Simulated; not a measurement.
Kinetic energies: the exact non-interacting value of the Kohn-Sham orbitals and orbital-free approximations, in hartree. Species: Hs+ [Rn] 5f14 6d5 7s2; B+ [He] 2s2. Calculated with a radial shooting solver on a logarithmic mesh with Libxc functionals: non-relativistic Kohn-Sham, PBE, spin-polarised, spherical densities, point nucleus. Every spin shell is full or empty, so the densities are truly spherical. Functionals are evaluated on that one density, not self-consistently.

functional,Hs+,B+
exact,37552.5,24.2139
Thomas-Fermi,35984,21.707
von Weizsacker,12012,22.228
TF + vW,47996,43.936
TF + vW/9,37319,24.177
TF + vW/5,38386,26.153
LC94,37569,24.176
APBEK,37574,24.180
revAPBEK,37618,24.375
Perdew 92,37321,24.182
Thakkar,37234,24.229
Pearson,37273,23.154
LKT,42895,37.007
DePristo-Kress,37479,23.828
Ernzerhof,37386,24.668

Timing: of two timed runs behind this, the shorter took 0.13 s of wall time and the longer 0.53 s, on one thread (processor not recorded).
